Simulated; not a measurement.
Reactions of C3H6FN (`C=C(N)CF`).

Isolated molecules relaxed with PBE0-D4/def2-TZVP; ΔE leaves out vibrations. CBS: MP2 limit from def2 TZ/QZ plus the TZ coupled-cluster correction, frozen cores. This one scheme is used for every species. Functionals use def2-TZVPP. For Br outer-core shells are correlated without core-valence functions, which leaves a few kJ/mol of doubt a bond. Scalar relativity is left out up to krypton. Each species was taken in one conformer, which may not be the lowest.

```tsv
reaction	ωB97X-V (kJ/mol)	CCSD(T)/CBS(def2) (kJ/mol)
`C=C(N)CF` + `[SiH3]S` → `C=C(N)S[SiH3]` + `CF`	24	20
`C=C(N)CF` + `C=C` → `C=CC(=C)CF` + NH₃	-23	-33
`C=C(N)CF` + H–F → `C=C(F)CF` + NH₃	27	37
`C=C(N)CF` + HBr → `C=C(N)CBr` + H–F	-22	-40
`C=C(N)CF` → `C=C(F)NC`	18	25
`C=C(N)CF` + CH₃NH₂ → `C=C(N)NC` + `CF`	8	11
`C=C(N)CF` → `NC1(F)CC1`	8	24
`C=C(N)CF` → `CC(F)C=N`	-8	-7
`C=C(N)CF` + NH₃ → `C=C(N)CN` + H–F	-8	-18
`C=C(N)CF` → `C/C=N/CF`	8	11
```

Largest T1 diagnostic: 0.012, for `C=C(N)S[SiH3]`.

Wall-clock times of runs on species here: CCSD(T)/def2-TZVPP single point (18 runs), 0.25 s to 6.1 min each. They ran on 2 to 4 threads of various AMD EPYC, Arm Neoverse and Intel Xeon processors (where recorded). Some shared hosts; development build.
